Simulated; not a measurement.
Charge is removed step by step from the 6s down level of the radon ion Rn3+, starting from [Xe] 4f14 5d10 6s(up 1, down 1) 6p3. Calculated with a radial shooting solver on a logarithmic mesh with Libxc functionals: non-relativistic Kohn-Sham, LDA (Slater exchange, Perdew-Wang correlation), spin-polarised, spherical densities, point nucleus; open shells are filled with parallel spins first (spin-orbit coupling, left out, can overturn this in heavy ions); relativity is left out, which matters for an element this heavy.

removed (e)  E - E(0) (eV)  eigenvalue (eV)  E minus straight line (eV)
0                    0.000          -43.579                       0.000
0.1                  4.408          -44.587                      -0.455
0.2                  8.917          -45.596                      -0.808
0.3                 13.528          -46.607                      -1.061
0.4                 18.239          -47.620                      -1.212
0.5                 23.052          -48.633                      -1.263
0.6                 27.966          -49.645                      -1.212
0.7                 32.981          -50.657                      -1.059
0.8                 38.097          -51.664                      -0.806
0.9                 43.313          -52.663                      -0.453
1                   48.629          -53.639                       0.000

Removing the whole electron costs 48.629 eV by Delta-SCF, against 43.579 eV from minus the eigenvalue at the starting occupation. Slater's transition state (half an electron removed) gives 48.633 eV. Integrating minus the eigenvalue over the occupation (Janak's theorem) gives 48.629 eV. The mean slope of the eigenvalue, de/dn, is 10.1 eV per electron.

Time and hardware: 11 timed runs behind this took 0.2 to 0.23 s of wall time each (median 0.21 s), on one thread (processor not recorded).
